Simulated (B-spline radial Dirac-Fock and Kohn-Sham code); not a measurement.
Magnetic form factor of the 6d shell of Md

System: the free mendelevium atom in the configuration 1s2 2s2 2p6 3s2 3p6 3d10 4s2 4p6 4d10 4f14 5s2 5p6 5d10 5f13 6s2 6p6 6d1 7s1 (an excited configuration).

Method: Dirac-Fock densities. Computed with a radial atomic solver. ⟨j_K⟩ is the integral of the 6d radial density with the spherical Bessel function j_K(4πsr), s = sin θ/λ.

| s (Å⁻¹) | ⟨j0⟩ | ⟨j2⟩ | ⟨j4⟩ |
| --- | --- | --- | --- |
| 0 | 1.0000 | 0.0000 | 0.0000 |
| 0.07 | 0.3979 | 0.1779 | 0.0377 |
| 0.09 | 0.2497 | 0.1870 | 0.0602 |
| 0.1 | 0.1952 | 0.1829 | 0.0692 |
| 0.13 | 0.0886 | 0.1551 | 0.0844 |
| 0.16 | 0.0346 | 0.1224 | 0.0857 |
| 0.2 | 0.0019 | 0.0856 | 0.0772 |
| 0.24 | -0.0098 | 0.0581 | 0.0655 |
| 0.3 | -0.0114 | 0.0305 | 0.0488 |
| 0.36 | -0.0068 | 0.0140 | 0.0350 |
| 0.45 | 0.0003 | 0.0020 | 0.0198 |
| 0.55 | 0.0041 | -0.0016 | 0.0091 |
| 0.68 | 0.0040 | -0.0006 | 0.0021 |
| 0.83 | 0.0017 | 0.0014 | -0.0004 |
| 1.03 | -0.0003 | 0.0021 | 0.0001 |
| 1.26 | -0.0003 | 0.0011 | 0.0011 |
| 1.55 | 0.0005 | 0.0000 | 0.0012 |

Radial moments of the shell: ⟨r²⟩ = 30.65, ⟨r⁴⟩ = 2165, ⟨r⁶⟩ = 269600 in powers of bohr.
